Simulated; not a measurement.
`CC(F)[O][AlH2]` + `[CH3][SbH][SH]` → `[CH3][SbH][S][AlH2]` + `CC(O)F`  (ligand exchange at the Al–O bond)

Gas-phase electronic energies from the program, PBE0-D4/def2-TZVP geometries. CCSD(T)/CBS adds triple-zeta CCSD(T) − MP2 to the extrapolated MP2 energy (def2 sets, frozen cores). DFT in def2-TZVPP. B3LYP here is the variant with VWN-RPA as its local correlation; programs differ in this. Elements past krypton have def2 core potentials. For Sb outer-core shells are correlated without core-valence functions, which leaves a few kJ/mol of doubt a bond. One conformer a species, not always the lowest.

`CC(F)[O][AlH2]`:

Cartesian coordinates in Å:
```
C 0.917 -0.115 -1.351
C -0.422 -0.168 -0.666
F -0.656 -1.484 -0.267
O -0.483 0.653 0.418
Al -0.593 0.460 2.104
H 1.118 0.904 -1.683
H 1.698 -0.422 -0.653
H 0.928 -0.781 -2.214
H -1.241 0.077 -1.355
H -0.560 -0.957 2.794
H -0.706 1.832 2.874
```

`[CH3][SbH][SH]`:

Z-matrix (Å, degrees):
```
C
Sb 1 2.155
H 1 1.089 2 110.7
H 1 1.090 2 108.5 3 120.4
H 1 1.092 2 108.9 3 -120.6
S 2 2.429 1 97.3 3 -49.3
H 2 1.715 1 93.2 3 46.7
H 6 1.343 2 96.2 1 49.8
```

`[CH3][SbH][S][AlH2]`:

```xyz
10

C    -1.417   -0.891    1.157
Sb   -1.044    0.759   -0.178
S     0.743   -0.351   -1.416
Al    2.406    0.953   -0.921
H    -0.647   -0.900    1.927
H    -2.394   -0.756    1.626
H    -1.397   -1.828    0.603
H    -2.233    0.238   -1.298
H     3.813    0.594   -1.548
H     2.170    2.184    0.048
```

`CC(O)F`:

```xyz
9

C    -0.478    0.825   -0.380
C     0.179   -0.476   -0.028
O     0.840   -0.340    1.172
F    -0.795   -1.461    0.092
H    -1.140    1.126    0.433
H     0.278    1.596   -0.527
H    -1.059    0.713   -1.296
H     0.849   -0.835   -0.820
H     1.326   -1.149    1.354
```

| level | ΔE (kJ/mol) | difference from CCSD(T)/CBS |
| --- | --- | --- |
| revPBE-D4 | 3.3 | -4.1 |
| B3LYP-D4 | 15.8 | 8.4 |
| PBE | 3.3 | -4.1 |
| BLYP | 19.3 | 11.9 |
| PBE0 | 2.7 | -4.7 |
| r2SCAN0 | 7.9 | 0.5 |
| RPA@PBE/def2-TZVPP | 14.6 | 7.2 |
| MP2/def2-SVP | 13.0 | 5.6 |
| CCSD(T)/def2-SVP | 14.8 | 7.4 |
| HF/def2-TZVPP | 21.0 | 13.6 |
| CCSD(T)/CBS | 7.4 | 0 |

Largest T1 diagnostic among the species: 0.013.

Leaving LDA and LC-ωPBE aside and taking each functional with its dispersion term where it has one, the values, not all of them listed here, spread over 20.3 kJ/mol, from HSE06-D4 to CAM-B3LYP-D4. At CCSD(T), def2-SVP lies +7.4 kJ/mol from the extrapolated value and def2-TZVPP +3.6 kJ/mol. In def2-TZVPP, CCSD(T) changes the Hartree–Fock value by −10.0 kJ/mol (the triples alone add −3.0 kJ/mol) and MP2 changes it by −13.5 kJ/mol.

CCSD(T)/CBS has its own doubt, a few kJ/mol and more with outer-core shells, so smaller differences from it don't rank the levels.

Wall times of runs on species here (8 to 11 atoms): revPBE-D4/def2-TZVPP single point (4 runs), 1.6 to 7.5 s each; LC-wPBE/def2-TZVPP single point (4 runs), 2 to 9.1 s each; CAM-B3LYP-D4/def2-TZVPP single point (4 runs), 2.6 to 11 s each; CCSD(T)/def2-SVP single point (4 runs), 4 to 14 s each; PBE0-D4/def2-TZVP relaxation (4 runs), 25 to 88 s each; PBE0-D4/def2-TZVP vibrational analysis (4 runs), 1.9 to 3.9 min each. They ran on 2 to 4 threads of various Arm Neoverse and Intel Xeon processors. The hosts were shared, and the program was a development build.
